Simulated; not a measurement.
Species: U III. Configuration: [Rn] 5f4. Method: Dirac Kohn-Sham, PBE, spin-unpolarised, spherical densities, finite nucleus; open shells fill j = l - 1/2 first; Fermi nuclear charge, rms radius 5.8571 fm; computed with a radial shooting solver on a logarithmic mesh with Libxc functionals.

Normalised radial functions P(r) = r R(r) (large component), r in bohr:

```
   r/bohr * 5d3/2, o 6p1/2 (the largest magnitude, 1.19, reaches the edge; | marks zero, & curves that meet)
0.0007332                             &
0.0009858                             &
 0.001325                             &
 0.001782                             &
 0.002396                             *o
 0.003221                             *o
  0.00433                             *o
 0.005822                             *o
 0.007828                             * o
  0.01052                             * o
  0.01415                             |* o
  0.01902                             |*  o
  0.02558                             | * o
  0.03439                             |  o*
  0.04623                             |o     *
  0.06216                           o |         *
  0.08357                        o    |          *
   0.1124                        o    |        *
   0.1511                            o*
   0.2031                   *         |     o
   0.2731             *               |      o
   0.3671                     *      o|
   0.4936                   o         |          *
   0.6636                    o        |                         *
   0.8922                             |   o                      *
      1.2                             |                *o
    1.613                             |      *            o
    2.168                             | *           o
    2.915                             *     o
    3.919                             * o
    5.269                             &
```

5d3/2: eigenvalue -111.79 eV, 2 radial nodes at r = 0.153, 0.420 bohr, <r> = 0.871 bohr, 90 % of the charge inside 1.27 bohr. 6p1/2: eigenvalue -40.271 eV, 4 radial nodes at r = 0.0524, 0.155, 0.361, 0.821 bohr, <r> = 1.67 bohr, 90 % of the charge inside 2.41 bohr.

The calculation behind this took 0.23 s (wall time) on one thread (processor not recorded).
